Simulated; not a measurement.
Polarisabilities and homonuclear dispersion coefficients (atomic units). Calculated with a radial shooting solver on a logarithmic mesh with Libxc functionals: scalar-relativistic Kohn-Sham, LDA (Slater exchange, Perdew-Wang correlation), spin-polarised, spherical densities, finite nucleus; open shells are filled with parallel spins first (spin-orbit coupling, left out, can overturn this in heavy ions); Fermi nuclear charge, rms radius of each element as measured or else 0.836 A^(1/3) + 0.57 fm. Response by self-consistent Sternheimer equations with the Hartree and adiabatic LDA kernel, the relativistic mass of each level held fixed and spin-orbit coupling left out. For heavy and open-shell atoms this level of theory can miss by tens of per cent. "Uncoupled" leaves out the induced potential. Quadrupole and octupole values are given only where no p, d or f shell is open.

| species | configuration | alpha1 (bohr^3) | alpha1, uncoupled | alpha2 (bohr^5) | alpha3 (bohr^7) | C6 | C8 | recommended alpha1 |
|---|---|---|---|---|---|---|---|---|
| Rf | [Rn] 5f14 6d2 7s2 | 101.2 | 203.9 | - | - | 1222 | - | 112 +/- 10 |
| Rf+ | [Rn] 5f14 6d1 7s2 | 43.95 | 79.20 | - | - | 459.1 | - | - |
| Rf2+ | [Rn] 5f14 7s2 | 27.25 | 47.04 | 387.3 | 1971 | 235.3 | 9816 | - |
| Rf3+ | [Rn] 5f14 7s1 | 14.99 | 24.04 | 347.6 | 628.0 | 96.13 | 3013 | - |
| Rf4+ | [Rn] 5f14 | 4.530 | 9.393 | 7.412 | 44.79 | 29.06 | 269.1 | - |
| Rf5+ | [Rn] 5f13 | 3.761 | 7.452 | - | - | 22.68 | - | - |
| Rf6+ | [Rn] 5f12 | 3.206 | 6.129 | - | - | 18.16 | - | - |

Recommended values: Schwerdtfeger and Nagle, table of static dipole polarisabilities (2023 update), measured or computed.

Cost: 7 timed runs behind this took 1.8 to 2.3 s of wall time each (median 2 s), on one thread (processor not recorded).
